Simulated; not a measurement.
**Nudged elastic band run: CH9ClOSi3**

input.yaml

```yaml
crystal:
  periodic: [false, false, false]
  atoms:
    - { symbol: C, position_ang: [-0.283663, -2.011305, 1.929432] }
    - { symbol: Si, position_ang: [0.619645, -1.771898, 0.317448] }
    - { symbol: O, position_ang: [0.340059, -0.262346, -0.295433] }
    - { symbol: Si, position_ang: [0.479075, 1.354711, -0.290574] }
    - { symbol: Si, position_ang: [-0.709617, 2.268159, -2.076502] }
    - { symbol: Cl, position_ang: [-0.305303, 2.107865, 1.483998] }
    - { symbol: H, position_ang: [-1.357229, -1.8909, 1.801697] }
    - { symbol: H, position_ang: [-0.102835, -3.010557, 2.322907] }
    - { symbol: H, position_ang: [0.044797, -1.292025, 2.676505] }
    - { symbol: H, position_ang: [2.075506, -1.942474, 0.508795] }
    - { symbol: H, position_ang: [0.156369, -2.738652, -0.695507] }
    - { symbol: H, position_ang: [1.902448, 1.739036, -0.267529] }
    - { symbol: H, position_ang: [-0.588919, 3.740327, -2.048704] }
    - { symbol: H, position_ang: [-0.157716, 1.766853, -3.35313] }
    - { symbol: H, position_ang: [-2.134518, 1.892506, -1.983904] }
basis:
  gaussian: { orbitals: "6-31G*" }
hamiltonian:
  xc: { name: BHLYP }
neb:
  order_check: false
  images: 5
  f_tol: 0.03
  max_iterations: 54
  final_atoms:
    - { symbol: C, position_ang: [0.16736542, -1.79739415, 2.04954373] }
    - { symbol: Si, position_ang: [0.48781102, -1.74956314, 0.22318047] }
    - { symbol: O, position_ang: [-0.05316571, -0.25729645, -0.44795877] }
    - { symbol: Si, position_ang: [0.61349642, 1.55896704, 0.17607787] }
    - { symbol: Si, position_ang: [-0.10970803, 2.48908333, -1.90872635] }
    - { symbol: Cl, position_ang: [-1.25418378, 1.92097159, 1.2270373] }
    - { symbol: H, position_ang: [-0.88711574, -1.65449016, 2.27144228] }
    - { symbol: H, position_ang: [0.47157564, -2.76058082, 2.45594964] }
    - { symbol: H, position_ang: [0.72546596, -1.02106396, 2.56568369] }
    - { symbol: H, position_ang: [1.91006818, -1.82378083, -0.12425519] }
    - { symbol: H, position_ang: [-0.28931154, -2.76227681, -0.51199496] }
    - { symbol: H, position_ang: [-0.95560634, -0.2361828, -0.78407548] }
    - { symbol: H, position_ang: [-0.40531893, 3.9357078, -1.81193765] }
    - { symbol: H, position_ang: [0.90395291, 2.30623645, -2.97703422] }
    - { symbol: H, position_ang: [-1.34722648, 1.8009629, -2.37343335] }
  initial_path:
    images:
      - { positions_ang: [[-0.283663, -2.011305, 1.929432], [0.619645, -1.771898, 0.317448], [0.340059, -0.262346, -0.295433], [0.479075, 1.354711, -0.290574], [-0.709617, 2.268159, -2.076502], [-0.305303, 2.107865, 1.483998], [-1.357229, -1.8909, 1.801697], [-0.102835, -3.010557, 2.322907], [0.044797, -1.292025, 2.676505], [2.075506, -1.942474, 0.508795], [0.156369, -2.738652, -0.695507], [1.902448, 1.739036, -0.267529], [-0.588919, 3.740327, -2.048704], [-0.157716, 1.766853, -3.35313], [-2.134518, 1.892506, -1.983904]] }
      - { positions_ang: [[-0.213673, -2.13244658, 1.88641134], [0.54839278, -1.61538404, 0.32950314], [0.29336116, -0.06512034, 0.00294559], [0.52724419, 1.49269055, -0.24844507], [-0.65935641, 2.16189002, -2.11452102], [-0.21740346, 2.48358605, 1.37403602], [-1.28758171, -1.9798276, 1.87870977], [-0.05405413, -3.1334772, 2.07243994], [0.18714267, -1.55345508, 2.69274167], [1.99511557, -1.81719811, 0.35748371], [-0.02737643, -2.37671902, -0.73822232], [1.64262084, 1.54889609, 0.10082837], [-0.50463044, 3.59377665, -2.30874163], [-0.15070847, 1.48011171, -3.26791926], [-2.10099415, 1.86197689, -1.98775125]] }
      - { positions_ang: [[-0.14368301, -2.25358816, 1.84339067], [0.47714056, -1.45887008, 0.34155827], [0.24666331, 0.13210532, 0.30132418], [0.57541339, 1.63067011, -0.20631613], [-0.60909581, 2.05562104, -2.15254004], [-0.12950392, 2.8593071, 1.26407405], [-1.21793441, -2.0687552, 1.95572253], [-0.00527327, -3.2563974, 1.82197289], [0.32948834, -1.81488517, 2.70897834], [1.91472514, -1.69192221, 0.20617243], [-0.21112187, -2.01478603, -0.78093765], [1.38279368, 1.35875619, 0.46918574], [-0.42034187, 3.4472263, -2.56877925], [-0.14370095, 1.19337043, -3.18270852], [-2.06747029, 1.83144778, -1.9915985]] }
      - { positions_ang: [[-0.07369301, -2.37472974, 1.80037001], [0.40588834, -1.30235612, 0.35361341], [0.19996547, 0.32933098, 0.59970277], [0.62358258, 1.76864966, -0.1641872], [-0.55883522, 1.94935206, -2.19055907], [-0.04160438, 3.23502815, 1.15411207], [-1.14828712, -2.1576828, 2.0327353], [0.0435076, -3.3793176, 1.57150583], [0.47183401, -2.07631525, 2.72521501], [1.83433471, -1.56664632, 0.05486114], [-0.3948673, -1.65285305, -0.82365297], [1.12296651, 1.16861628, 0.8375431], [-0.33605331, 3.30067596, -2.82881688], [-0.13669342, 0.90662914, -3.09749778], [-2.03394644, 1.80091867, -1.99544575]] }
      - { positions_ang: [[0.0066598, -2.18228455, 1.88342792], [0.4331959, -1.45142513, 0.31013576], [0.11558841, 0.13378851, 0.25048226], [0.62022053, 1.69875545, -0.05076551], [-0.40912616, 2.12926248, -2.09661483], [-0.44579751, 2.7970093, 1.17842048], [-1.06123, -1.98995192, 2.11230429], [0.18619694, -3.17307201, 1.86632044], [0.55637799, -1.72456482, 2.6720379], [1.8595792, -1.65235782, -0.0048443], [-0.35968205, -2.02266097, -0.71976697], [0.4301089, 0.70034992, 0.29700358], [-0.35914185, 3.51235324, -2.48985713], [0.21018869, 1.37316491, -3.05734326], [-1.80503978, 1.80093341, -2.12144162]] }
      - { positions_ang: [[0.08701261, -1.98983935, 1.96648582], [0.46050346, -1.60049413, 0.26665812], [0.03121135, -0.06175397, -0.09873826], [0.61685847, 1.62886125, 0.06265618], [-0.25941709, 2.30917291, -2.00267059], [-0.84999064, 2.35899045, 1.20272889], [-0.97417287, -1.82222104, 2.19187329], [0.32888629, -2.96682642, 2.16113504], [0.64092197, -1.37281439, 2.61886079], [1.88482369, -1.73806933, -0.06454975], [-0.32449679, -2.39246889, -0.61588096], [-0.26274872, 0.23208356, -0.24353595], [-0.38223039, 3.72403052, -2.15089739], [0.5570708, 1.83970068, -3.01718874], [-1.57613313, 1.80094815, -2.24743749]] }
      - { positions_ang: [[0.16736542, -1.79739415, 2.04954373], [0.48781102, -1.74956314, 0.22318047], [-0.05316571, -0.25729645, -0.44795877], [0.61349642, 1.55896704, 0.17607787], [-0.10970803, 2.48908333, -1.90872635], [-1.25418378, 1.92097159, 1.2270373], [-0.88711574, -1.65449016, 2.27144228], [0.47157564, -2.76058082, 2.45594964], [0.72546596, -1.02106396, 2.56568369], [1.91006818, -1.82378083, -0.12425519], [-0.28931154, -2.76227681, -0.51199496], [-0.95560634, -0.2361828, -0.78407548], [-0.40531893, 3.9357078, -1.81193765], [0.90395291, 2.30623645, -2.97703422], [-1.34722648, 1.8009629, -2.37343335]] }
```

Command:

```bash
$ dft run input.yaml --threads 2 --pin off --max-ram 3072MiB --backend cpu --events-out ev --progress --plain --runs-dir out
```

Output, in part (warnings, iteration lines):

```
NEB end point (image 0): max|allowed force component| = 1.462e-2 eV/Å (the criterion of neb.relax_end_points is 1.000e-2)
NEB end point (image 6): max|allowed force component| = 1.713e-2 eV/Å (the criterion of neb.relax_end_points is 1.000e-2)
NEB iter   1: max|band force component| = 1.895e2 eV/Å  barrier→ = 39.1643 eV  barrier← = 36.6246 eV  Δτ_max = 0.2000 Å  (185 SCF iters)
NEB iter   2: max|band force component| = 1.813e1 eV/Å  barrier→ = 8.9586 eV  barrier← = 6.4189 eV  Δτ_max = 0.2000 Å  (162 SCF iters)
NEB iter   3: max|band force component| = 1.139e1 eV/Å  barrier→ = 6.5541 eV  barrier← = 4.0144 eV  Δτ_max = 0.2000 Å  (151 SCF iters)
NEB iter   4: max|band force component| = 8.427e0 eV/Å  barrier→ = 4.8699 eV  barrier← = 2.3302 eV  Δτ_max = 0.2000 Å  (153 SCF iters)
NEB iter   5: max|band force component| = 3.724e0 eV/Å  barrier→ = 4.1357 eV  barrier← = 1.5960 eV  Δτ_max = 0.1993 Å  (151 SCF iters)
NEB iter   6: max|band force component| = 2.349e0 eV/Å  barrier→ = 3.7647 eV  barrier← = 1.2250 eV  Δτ_max = 0.2000 Å  (153 SCF iters)
NEB iter   7: max|band force component| = 1.973e0 eV/Å  barrier→ = 3.8657 eV  barrier← = 1.3260 eV  Δτ_max = 0.2000 Å  (149 SCF iters)
NEB iter   8: max|band force component| = 1.642e0 eV/Å  barrier→ = 3.6713 eV  barrier← = 1.1316 eV  Δτ_max = 0.1957 Å  (150 SCF iters)
NEB iter   9: max|band force component| = 6.931e-1 eV/Å  barrier→ = 3.5349 eV  barrier← = 0.9952 eV  Δτ_max = 0.2000 Å  (150 SCF iters)
NEB iter  10: max|band force component| = 6.543e-1 eV/Å  barrier→ = 3.3447 eV  barrier← = 0.8050 eV  Δτ_max = 0.1013 Å  (150 SCF iters)
NEB iter  11: max|band force component| = 5.013e-1 eV/Å  barrier→ = 3.2209 eV  barrier← = 0.6812 eV  Δτ_max = 0.0995 Å  (146 SCF iters)
NEB iter  12: max|band force component| = 1.221e0 eV/Å  barrier→ = 3.1669 eV  barrier← = 0.6272 eV  Δτ_max = 0.0511 Å  (149 SCF iters)
NEB iter  13: max|band force component| = 7.016e-1 eV/Å  barrier→ = 3.1091 eV  barrier← = 0.5694 eV  Δτ_max = 0.1032 Å  (147 SCF iters)
NEB iter  14: max|band force component| = 3.765e-1 eV/Å  barrier→ = 3.0034 eV  barrier← = 0.4637 eV  CI = image 4  Δτ_max = 0.1995 Å  (152 SCF iters)
NEB iter  15: max|band force component| = 4.920e-1 eV/Å  barrier→ = 2.8743 eV  barrier← = 0.3346 eV  CI = image 4  Δτ_max = 0.2000 Å  (153 SCF iters)
NEB iter  16: max|band force component| = 8.889e-1 eV/Å  barrier→ = 2.8842 eV  barrier← = 0.3445 eV  CI = image 4  Δτ_max = 0.0994 Å  (150 SCF iters)
NEB iter  17: max|band force component| = 1.295e0 eV/Å  barrier→ = 2.9455 eV  barrier← = 0.4058 eV  CI = image 4  Δτ_max = 0.0995 Å  (149 SCF iters)
NEB iter  18: max|band force component| = 1.481e0 eV/Å  barrier→ = 2.9928 eV  barrier← = 0.4531 eV  CI = image 4  Δτ_max = 0.1981 Å  (152 SCF iters)
NEB iter  19: max|band force component| = 1.714e0 eV/Å  barrier→ = 3.0634 eV  barrier← = 0.5237 eV  CI = image 4  Δτ_max = 0.1967 Å  (151 SCF iters)
NEB iter  20: max|band force component| = 1.755e0 eV/Å  barrier→ = 3.0954 eV  barrier← = 0.5557 eV  CI = image 4  Δτ_max = 0.1962 Å  (145 SCF iters)
NEB iter  21: max|band force component| = 1.876e0 eV/Å  barrier→ = 3.1202 eV  barrier← = 0.5805 eV  CI = image 4  Δτ_max = 0.1960 Å  (147 SCF iters)
NEB iter  22: max|band force component| = 1.902e0 eV/Å  barrier→ = 3.1330 eV  barrier← = 0.5933 eV  CI = image 4  Δτ_max = 0.1958 Å  (147 SCF iters)
NEB iter  23: max|band force component| = 2.113e0 eV/Å  barrier→ = 3.1547 eV  barrier← = 0.6150 eV  CI = image 4  Δτ_max = 0.1959 Å  (150 SCF iters)
NEB iter  24: max|band force component| = 2.811e0 eV/Å  barrier→ = 3.1866 eV  barrier← = 0.6469 eV  CI = image 4  Δτ_max = 0.1953 Å  (151 SCF iters)
NEB iter  25: max|band force component| = 3.319e0 eV/Å  barrier→ = 3.1796 eV  barrier← = 0.6399 eV  CI = image 4  Δτ_max = 0.1952 Å  (151 SCF iters)
NEB iter  26: max|band force component| = 3.672e0 eV/Å  barrier→ = 3.1070 eV  barrier← = 0.5673 eV  CI = image 4  Δτ_max = 0.1995 Å  (149 SCF iters)
NEB iter  27: max|band force component| = 1.668e0 eV/Å  barrier→ = 2.8669 eV  barrier← = 0.3272 eV  CI = image 4  Δτ_max = 0.1995 Å  (146 SCF iters)
NEB iter  28: max|band force component| = 5.968e-1 eV/Å  barrier→ = 2.7838 eV  barrier← = 0.2441 eV  CI = image 4  Δτ_max = 0.1051 Å  (144 SCF iters)
NEB iter  29: max|band force component| = 5.849e-1 eV/Å  barrier→ = 2.7498 eV  barrier← = 0.2101 eV  CI = image 4  Δτ_max = 0.1065 Å  (150 SCF iters)
NEB iter  30: max|band force component| = 4.726e-1 eV/Å  barrier→ = 2.7257 eV  barrier← = 0.1860 eV  CI = image 4  Δτ_max = 0.0543 Å  (143 SCF iters)
NEB iter  31: max|band force component| = 4.722e-1 eV/Å  barrier→ = 2.7213 eV  barrier← = 0.1816 eV  CI = image 4  Δτ_max = 0.0541 Å  (143 SCF iters)
NEB iter  32: max|band force component| = 4.813e-1 eV/Å  barrier→ = 2.7180 eV  barrier← = 0.1783 eV  CI = image 4  Δτ_max = 0.1083 Å  (139 SCF iters)
NEB iter  33: max|band force component| = 4.750e-1 eV/Å  barrier→ = 2.7094 eV  barrier← = 0.1697 eV  CI = image 4  Δτ_max = 0.2000 Å  (144 SCF iters)
NEB iter  34: max|band force component| = 4.952e-1 eV/Å  barrier→ = 2.6911 eV  barrier← = 0.1514 eV  CI = image 4  Δτ_max = 0.1987 Å  (149 SCF iters)
NEB iter  35: max|band force component| = 4.784e-1 eV/Å  barrier→ = 2.6900 eV  barrier← = 0.1503 eV  CI = image 4  Δτ_max = 0.1989 Å  (142 SCF iters)
NEB iter  36: max|band force component| = 6.031e-1 eV/Å  barrier→ = 2.6682 eV  barrier← = 0.1285 eV  CI = image 4  Δτ_max = 0.0998 Å  (142 SCF iters)
NEB iter  37: max|band force component| = 4.893e-1 eV/Å  barrier→ = 2.6546 eV  barrier← = 0.1149 eV  CI = image 4  Δτ_max = 0.0998 Å  (146 SCF iters)
NEB iter  38: max|band force component| = 3.010e-1 eV/Å  barrier→ = 2.6454 eV  barrier← = 0.1057 eV  CI = image 4  Δτ_max = 0.0998 Å  (152 SCF iters)
NEB iter  39: max|band force component| = 1.894e-1 eV/Å  barrier→ = 2.6374 eV  barrier← = 0.0977 eV  CI = image 4  Δτ_max = 0.1991 Å  (150 SCF iters)
NEB iter  40: max|band force component| = 5.789e-1 eV/Å  barrier→ = 2.6333 eV  barrier← = 0.0936 eV  CI = image 4  Δτ_max = 0.0997 Å  (149 SCF iters)
NEB iter  41: max|band force component| = 1.889e-1 eV/Å  barrier→ = 2.6294 eV  barrier← = 0.0897 eV  CI = image 4  Δτ_max = 0.2000 Å  (135 SCF iters)
NEB iter  42: max|band force component| = 1.635e-1 eV/Å  barrier→ = 2.6366 eV  barrier← = 0.0969 eV  CI = image 4  Δτ_max = 0.1005 Å  (147 SCF iters)
NEB iter  43: max|band force component| = 3.075e-1 eV/Å  barrier→ = 2.6397 eV  barrier← = 0.0999 eV  CI = image 4  Δτ_max = 0.0504 Å  (138 SCF iters)
NEB iter  44: max|band force component| = 3.969e-1 eV/Å  barrier→ = 2.6419 eV  barrier← = 0.1022 eV  CI = image 4  Δτ_max = 0.0504 Å  (144 SCF iters)
NEB iter  45: max|band force component| = 3.597e-1 eV/Å  barrier→ = 2.6433 eV  barrier← = 0.1036 eV  CI = image 4  Δτ_max = 0.1004 Å  (147 SCF iters)
NEB iter  46: max|band force component| = 1.554e-1 eV/Å  barrier→ = 2.6464 eV  barrier← = 0.1067 eV  CI = image 4  Δτ_max = 0.1279 Å  (148 SCF iters)
NEB iter  47: max|band force component| = 1.782e-1 eV/Å  barrier→ = 2.6516 eV  barrier← = 0.1119 eV  CI = image 4  Δτ_max = 0.0641 Å  (150 SCF iters)
NEB iter  48: max|band force component| = 2.257e-1 eV/Å  barrier→ = 2.6538 eV  barrier← = 0.1141 eV  CI = image 4  Δτ_max = 0.0642 Å  (150 SCF iters)
NEB iter  49: max|band force component| = 2.937e-1 eV/Å  barrier→ = 2.6557 eV  barrier← = 0.1160 eV  CI = image 4  Δτ_max = 0.1281 Å  (150 SCF iters)
NEB iter  50: max|band force component| = 3.202e-1 eV/Å  barrier→ = 2.6568 eV  barrier← = 0.1171 eV  CI = image 4  Δτ_max = 0.0643 Å  (148 SCF iters)
NEB iter  51: max|band force component| = 2.572e-1 eV/Å  barrier→ = 2.6589 eV  barrier← = 0.1192 eV  CI = image 4  Δτ_max = 0.0598 Å  (146 SCF iters)
NEB iter  52: max|band force component| = 4.516e-1 eV/Å  barrier→ = 2.6667 eV  barrier← = 0.1270 eV  CI = image 4  Δτ_max = 0.0300 Å  (145 SCF iters)
NEB iter  53: max|band force component| = 4.764e-1 eV/Å  barrier→ = 2.6721 eV  barrier← = 0.1324 eV  CI = image 4  Δτ_max = 0.0150 Å  (136 SCF iters)
NEB iter  54: max|band force component| = 4.007e-1 eV/Å  barrier→ = 2.6736 eV  barrier← = 0.1339 eV  CI = image 4  Δτ_max = 0.0150 Å  (124 SCF iters)
Error: NEB band did not converge after 54 iterations: max|band force component| = 4.01e-1 eV/Å (threshold 3.0e-2); raise `neb.max_iterations` in a new run, which can start from the last band evaluated (`neb.initial_path`, with `crystal.atoms` and `neb.final_atoms` set to its first and last images), …
```

The run ended unconverged. The band didn't meet its force threshold, so its energies are provisional: the largest band force was still 0.40 eV/Å, and over the last iterations the top stayed at 2.67 eV. Neighbouring images lie up to 3.8 Å apart, so the band is torn or far too coarse. The orbitals stay closed-shell, which can raise the energy where a bond breaks towards radicals; this wasn't checked here.

Final band (atoms are numbered from 1 in the order of the input):

| image | path coordinate (Å) | energy (kcal/mol) | Si4–H12 (Å) | O3–H12 (Å) |
| --- | --- | --- | --- | --- |
| 0 | 0.00 | 0.0 | 1.47 | 2.54 |
| 1 | 1.45 | 0.2 | 1.47 | 2.51 |
| 2 | 2.90 | 0.1 | 1.47 | 2.51 |
| 3 | 4.34 | 49.8 | 1.53 | 1.82 |
| 4 | 5.79 | 61.7 | 2.57 | 0.95 |
| 5 | 9.60 | 61.1 | 2.48 | 0.96 |
| 6 | 13.40 | 58.6 | 2.57 | 0.96 |

Time of the run: 16 min on 2 threads of AMD EPYC 9R14 (Zen 4), with other jobs on the host, peak memory 0.36 GiB.
